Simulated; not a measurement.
The cobalt ion Co4+, 23 electrons, occupied as [Ne] 3s2 3p5 3d5 4f1 (not the ground configuration).

All-electron calculation, non-relativistic Kohn-Sham, r2SCAN, spin-polarised, spherical densities, point nucleus; open shells are filled with parallel spins first; meta-GGA in the generalised Kohn-Sham scheme. Program: a radial shooting solver on a logarithmic mesh with Libxc functionals.

Energy parts (eV):
| part | energy |
|---|---|
| total | -37404.295 |
| kinetic | 37380.357 |
| electron-nucleus | -87389.451 |
| Hartree | 14155.339 |
| exchange-correlation | -1550.540 |

Orbitals (lengths in bohr, moments of r in powers of bohr):
| orbital | occ. | eigenvalue (eV) | <r^4> |
|---|---|---|---|
| 1s up | 1 | -7624.899 | 0.00004822 |
| 1s down | 1 | -7624.129 | 0.00004820 |
| 2s up | 1 | -976.5784 | 0.01083 |
| 2s down | 1 | -971.6065 | 0.01063 |
| 2p up | 3 | -857.2060 | 0.008015 |
| 2p down | 3 | -852.9686 | 0.007842 |
| 3s up | 1 | -183.3874 | 0.6660 |
| 3s down | 1 | -171.6195 | 0.7089 |
| 3p up | 3 | -146.4087 | 0.8058 |
| 3p down | 2 | -134.6511 | 0.8736 |
| 3d up | 5 | -85.0903 | 1.307 |
| 3d down | 0 | -73.3494 | 1.559 |
| 4f up | 1 | -18.9299 | 257.2 |

The highest occupied level is 4f up at -18.930 eV. The configuration is held as typed, so some empty levels lie below it. The spin density at the nucleus is -0.540 e/bohr^3 (1s -0.790, 2s -3.392, 3s 3.643), a Fermi contact field of -28.3 T. Spin moment in Bohr magnetons: 7. The density falls to 0.001 e/bohr^3 at r = 4.22 bohr.

Run time: the calculation behind this took 0.1 s of wall time on one thread (processor not recorded).
